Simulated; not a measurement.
# A geometry optimisation of CH3CdFS with PBE0-D4/def2-SVP

The starting geometry of this gas-phase singlet was optimised with GFN2-xTB.

```xyz
7

C    -0.5560    1.0375   -0.2861
Cd    1.2782    0.0722    0.3638
F     0.1060   -2.2586    0.3411
S     1.7893   -2.3262    0.7656
H    -1.3249    0.7248    0.4196
H    -0.5103    2.1205   -0.3328
H    -0.7823    0.6298   -1.2714
```

Question: Predict what becomes of its bonds when it is optimised with PBE0-D4/def2-SVP.

Answer: It keeps its bonds.

The energy falls by 0.57 eV over 11 steps:

```json
{"step": "1", "E − E(last) (eV)": "0.569"}
{"step": "2", "E − E(last) (eV)": "0.385"}
{"step": "3", "E − E(last) (eV)": "0.262"}
{"step": "4", "E − E(last) (eV)": "0.165"}
{"step": "5", "E − E(last) (eV)": "0.099"}
{"step": "7", "E − E(last) (eV)": "0.014"}
{"step": "8", "E − E(last) (eV)": "0.004"}
{"step": "9", "E − E(last) (eV)": "0.000"}
{"step": "10", "E − E(last) (eV)": "0.000"}
{"step": "11", "E − E(last) (eV)": "0.000"}
```

Final geometry (Å):

```
atom    x (Å)    y (Å)    z (Å)
   C  -0.6680   1.2497  -0.3482
  Cd   0.5817  -0.3515   0.2014
   F   0.7776  -3.3301   0.6625
   S   1.9806  -2.1822   0.8219
   H  -1.5634   1.2668   0.2897
   H  -0.1303   2.2017  -0.2296
   H  -0.9783   1.1456  -1.3978
```

The end wasn't checked by frequencies. Atoms past krypton carry core potentials, without spin–orbit terms. Run with an electronic-structure code, 12 s on 2 threads of Intel(R) Xeon(R) 6975P-C (Granite Rapids), on a shared host.
